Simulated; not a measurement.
Kr3+, configuration [Ar] 3d10 4s2 4p3.

Method: Dirac Kohn-Sham, revPBE, spin-unpolarised, spherical densities, finite nucleus; open shells fill j = l - 1/2 first; Fermi nuclear charge, rms radius 4.1884 fm; computed with a radial shooting solver on a logarithmic mesh with Libxc functionals.

Energy parts (hartree):
total: -2787.85675
kinetic: 2863.10173
electron-nucleus: -6688.22031
Hartree: 1132.81519
exchange-correlation: -95.55337

Orbitals (lengths in bohr, moments of r in powers of bohr; r(max) is where P^2 peaks):
| orbital | occ. | eigenvalue (hartree) | r(max) | small-component weight |
|---|---|---|---|---|
| 1s1/2 | 2 | -521.6635 | 0.02707 | 1.71e-02 |
| 2s1/2 | 2 | -69.98137 | 0.1543 | 3.39e-03 |
| 2p1/2 | 2 | -63.37875 | 0.1212 | 3.39e-03 |
| 2p3/2 | 4 | -61.40036 | 0.1245 | 3.30e-03 |
| 3s1/2 | 2 | -11.17734 | 0.4670 | 8.31e-04 |
| 3p1/2 | 2 | -8.84526 | 0.4574 | 7.79e-04 |
| 3p3/2 | 4 | -8.55396 | 0.4661 | 7.57e-04 |
| 3d3/2 | 4 | -4.49222 | 0.4095 | 6.39e-04 |
| 3d5/2 | 6 | -4.44412 | 0.4122 | 6.32e-04 |
| 4s1/2 | 2 | -2.16569 | 1.303 | 1.52e-04 |
| 4p1/2 | 2 | -1.60892 | 1.437 | 1.22e-04 |
| 4p3/2 | 1 | -1.57631 | 1.461 | 1.19e-04 |
| 4d3/2 | 0 | -0.81482 | 1.952 | 6.49e-05 |
| 4d5/2 | 0 | -0.81176 | 1.961 | 6.45e-05 |
| 5s1/2 | 0 | -0.74688 | 3.200 | 4.10e-05 |

The highest occupied level is 4p3/2 at -42.894 eV. The density falls to 0.001 e/bohr^3 at r = 3.26 bohr. For comparison, the ionisation energy in NIST's Atomic Spectra Database is 50.9 eV (measured). In exact Kohn-Sham theory the highest level is minus the ionisation energy, but local and semilocal functionals leave it too shallow, through self-interaction and a potential that decays too fast; potentials with the right tail come closer. The electron density at the nucleus is 4.945e+04 e/bohr^3.

Beside tabulated values, note that spin-unpolarised runs miss the spin-polarisation part of the exchange energy of open shells.

The run behind this needed 0.16 s of wall time on one thread (processor not recorded).
